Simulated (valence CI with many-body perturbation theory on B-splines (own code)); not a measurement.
## Fm19+: calculated level list

Computed by configuration interaction combined with many-body perturbation theory (CI+MBPT): three valence electrons over a frozen Dirac-Fock core [Xe] 4f14 5d10, a basis of 7 s, 7 p, 7 d, 7 f, 4 g, 2 h functions for each j, with the one-electron correlation potential Σ1, the two-electron term Σ2, the three-electron term Σ3, Breit, model QED; selected CI, second order for the rest, scaled by the run's own slope (own B-spline code, finite nucleus).

No measured levels were compared; by estimate terms of the open shell hold to a few per cent of their energy, and close levels can change places; configurations with another count of f electrons can be misplaced by thousands of cm⁻¹. Excitations out of the core, of the other parity, are not computed and may begin above about 115 eV (a cautious bound); beyond it only levels of the ground parity were kept, without lifetimes.

Levels 136 to 180 of 203, with energies above the lowest level, (5f5/2 6s^2) J=5/2. "Leading %" is the weight of the configuration and term that name the level; weights of strongly mixed levels are sums over their largest components and can fall short. In the jj column 3d3/2^4 stands for four electrons in 3d with j = 3/2.

| No. | Configuration | Term | J | E (eV) | Leading % | g | Leading jj |
| --- | --- | --- | --- | --- | --- | --- | --- |
| 136 | 5f²6p | ⁴D° | 3/2 | 88.73 | 58 | 1.028 | 5f5/2 5f7/2 6p3/2 (96 %) |
| 137 | 5f²6p | ⁴G° | 7/2 | 88.76 | 39 | 1.053 | 5f5/2 5f7/2 6p3/2 (98 %) |
| 138 | 5f²6p | ⁴G° | 11/2 | 88.88 | 37 | 1.100 | 5f5/2 5f7/2 6p3/2 (82 %) |
| 139 | 5f²6p | ²G° | 7/2 | 89.03 | 38 | 1.058 | 5f5/2 5f7/2 6p3/2 (89 %) |
| 140 | 5f²6p | ²F° | 5/2 | 89.13 | 32 | 1.057 | 5f5/2 5f7/2 6p3/2 (97 %) |
| 141 | 5f²6p | ⁴G° | 9/2 | 89.15 | 33 | 1.147 | 5f5/2 5f7/2 6p3/2 (98 %) |
| 142 | 5f²6p | ²G° | 9/2 | 89.60 | 54 | 1.101 | 5f5/2 5f7/2 6p3/2 (93 %) |
| 143 | 5f²6p | ²F° | 5/2 | 89.72 | 50 | 0.980 | 5f5/2 5f7/2 6p3/2 (85 %) |
| 144 | 5f²6p | ²G° | 7/2 | 90.16 | 36 | 1.042 | 5f5/2 5f7/2 6p3/2 (90 %) |
| 145 | 5f²6p | ²S° | 1/2 | 90.17 | 36 | 1.502 | 5f5/2 5f7/2 6p3/2 (95 %) |
| 146 | 5f²6p | ⁴S° | 3/2 | 90.20 | 38 | 1.599 | 5f5/2 5f7/2 6p3/2 (49 %) |
| 147 | 5f²6p | ⁴I° | 15/2 | 90.28 | 88 | 1.183 | 5f7/2^2 6p3/2 (54 %) |
| 148 | 5f²6p | ²H° | 11/2 | 90.43 | 41 | 1.122 | 5f5/2 5f7/2 6p3/2 (78 %) |
| 149 | 5f²6p | ²I° | 13/2 | 90.57 | 63 | 1.088 | 5f5/2 5f7/2 6p3/2 (87 %) |
| 150 | 5f²6p | ⁴D° | 7/2 | 91.30 | 44 | 1.209 | 5f5/2 5f7/2 6p3/2 (85 %) |
| 151 | 5f²6p | ²G° | 9/2 | 91.43 | 51 | 1.139 | 5f7/2^2 6p3/2 (78 %) |
| 152 | 5f²6p | ²I° | 13/2 | 91.89 | 54 | 1.093 | 5f7/2^2 6p3/2 (80 %) |
| 153 | 5f²6p | ²P° | 3/2 | 91.93 | 41 | 1.155 | 5f5/2 5f7/2 6p3/2 (43 %) |
| 154 | 5f²6p | ⁴D° | 5/2 | 92.14 | 37 | 1.127 | 5f7/2^2 6p3/2 (57 %) |
| 155 | 5f²6p | ²H° | 11/2 | 92.24 | 53 | 1.140 | 5f7/2^2 6p3/2 (93 %) |
| 156 | 5f²6p | ²D° | 5/2 | 92.37 | 37 | 1.243 | 5f5/2 5f7/2 6p3/2 (84 %) |
| 157 | 5f²6p | ²D° | 3/2 | 92.75 | 54 | 1.073 | 5f5/2 5f7/2 6p3/2 (78 %) |
| 158 | 5f²6p | ²D° | 5/2 | 92.83 | 37 | 1.240 | 5f5/2 5f7/2 6p3/2 (56 %) |
| 159 | 5f²6p | ²G° | 9/2 | 92.85 | 42 | 1.108 | 5f7/2^2 6p3/2 (53 %) |
| 160 | 5f²6p | ²P° | 1/2 | 92.91 | 47 | 1.180 | 5f7/2^2 6p3/2 (54 %) |
| 161 | 5f²6p | ²H° | 11/2 | 92.99 | 45 | 1.064 | 5f7/2^2 6p3/2 (71 %) |
| 162 | 5f²6p | ²F° | 7/2 | 93.26 | 56 | 1.130 | 5f7/2^2 6p3/2 (86 %) |
| 163 | 5f²6p | ²K° | 15/2 | 93.77 | 87 | 1.081 | 5f5/2 5f7/2 6p3/2 (54 %) |
| 164 | 5f²6p | ⁴D° | 7/2 | 94.62 | 48 | 1.262 | 5f7/2^2 6p3/2 (93 %) |
| 165 | 5f²6p | ²H° | 9/2 | 95.03 | 68 | 0.975 | 5f7/2^2 6p3/2 (63 %) |
| 166 | 5f²6p | ²P° | 1/2 | 95.23 | 82 | 0.687 | 5f5/2 5f7/2 6p3/2 (54 %) |
| 167 | 5f²6p | ²D° | 5/2 | 95.71 | 48 | 1.258 | 5f7/2^2 6p3/2 (83 %) |
| 168 | 5f²6p | ²P° | 3/2 | 95.81 | 49 | 1.242 | 5f7/2^2 6p3/2 (71 %) |
| 169 | 6s²6d | ²D | 3/2 | 96.29 | 95 | 0.816 | 6s^2 6d3/2 (95 %) |
| 170 | 5f6p² | ²G° | 7/2 | 96.81 | 50 | 0.940 | 5f5/2 6p1/2 6p3/2 (95 %) |
| 171 | 5f6p² | ⁴G° | 5/2 | 96.85 | 44 | 0.926 | 5f5/2 6p1/2 6p3/2 (93 %) |
| 172 | 5f6p² | ⁴F° | 3/2 | 97.79 | 61 | 0.628 | 5f5/2 6p1/2 6p3/2 (98 %) |
| 173 | 5f6p² | ²H° | 9/2 | 98.52 | 48 | 1.021 | 5f5/2 6p1/2 6p3/2 (87 %) |
| 174 | 5f6p² | ²F° | 5/2 | 98.57 | 58 | 0.969 | 5f5/2 6p1/2 6p3/2 (92 %) |
| 175 | 5f6p² | ²F° | 7/2 | 99.07 | 29 | 1.141 | 5f5/2 6p1/2 6p3/2 (76 %) |
| 176 | 5f²6p | ²P° | 3/2 | 99.57 | 44 | 1.150 | 5f7/2^2 6p3/2 (50 %) |
| 177 | 5f6p² | ²D° | 3/2 | 99.75 | 34 | 1.033 | 5f5/2 6p1/2 6p3/2 (51 %) |
| 178 | 5f6p² | ²P° | 1/2 | 100.44 | 55 | 0.411 | 5f5/2 6p1/2 6p3/2 (91 %) |
| 179 | 5f6p² | ⁴F° | 9/2 | 100.97 | 44 | 1.231 | 5f7/2 6p1/2 6p3/2 (98 %) |
| 180 | 5f6p² | ²D° | 5/2 | 101.07 | 46 | 1.216 | 5f7/2 6p1/2 6p3/2 (95 %) |

Where two levels of one J and parity lie close, their mixing, g and order are uncertain.

The calculation behind this took 1.9 min of wall time on one thread of Intel Xeon at 2.3 GHz. The host was shared, so the time is rough.
